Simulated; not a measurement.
Reactions of F2H2O2Zr (`[OH][Zr]([OH])([F])[F]`).

Gas-phase electronic energies from the program, PBE0-D4/def2-TZVP geometries. CCSD(T)/CBS is the MP2 limit (def2-TZVPP, def2-QZVPP) plus CCSD(T) − MP2 in def2-TZVPP, frozen cores. This one scheme is used for every species. Elements past krypton have def2 core potentials. For Br, Zr outer-core shells are correlated without core-valence functions, which leaves a few kJ/mol of doubt a bond. Scalar relativity is left out up to krypton. Each species was taken in one conformer, which may not be the lowest.

Problem. Order these by ΔE at CCSD(T)/CBS, lowest first. (Best estimate.)
A. `[OH][Zr]([OH])([F])[F]` + `C#C` → `C#[C][Zr]([OH])([OH])[F]` + H–F
B. `[OH][Zr]([OH])([F])[F]` + NH₃ → `[NH2][Zr]([OH])([F])[F]` + H₂O
C. `[OH][Zr]([OH])([F])[F]` + `C#CCOCC` → `C#[C][Zr]([OH])([OH])[F]` + `CCOCF`
D. `[OH][Zr]([OH])([F])[F]` + H₂S → `[OH][Zr]([OH])([F])[SH]` + H–F
E. `[OH][Zr]([OH])([F])[F]` + `B[SiH](N)F` → `[NH2][Zr]([OH])([F])[F]` + `B[SiH](O)F`
F. `[OH][Zr]([OH])([F])[F]` + H–F → `[OH][Zr]([F])([F])[F]` + H₂O
G. `[OH][Zr]([OH])([F])[F]` + HBr → `[OH][Zr]([F])([F])[Br]` + H₂O

Solution. F (-10.7 kcal/mol), G (-8.6 kcal/mol), E (+7.9 kcal/mol), B (+16.3 kcal/mol), D (+18.8 kcal/mol), A (+34.0 kcal/mol), C (+40.5 kcal/mol).

Largest T1 diagnostic: 0.017, for `[OH][Zr]([F])([F])[F]`.

Wall times of runs on species here (2 to 14 atoms): PBE0-D4/def2-TZVPP single point (16 runs), 0.15 to 3.9 s each; PBE0-D4/def2-TZVP vibrational analysis (15 runs), 0.8 s to 3.2 min each. They ran on 2 to 4 threads of various AMD EPYC, Arm Neoverse and Intel Xeon processors (where recorded). Some hosts were shared with other jobs. The program was a development build.
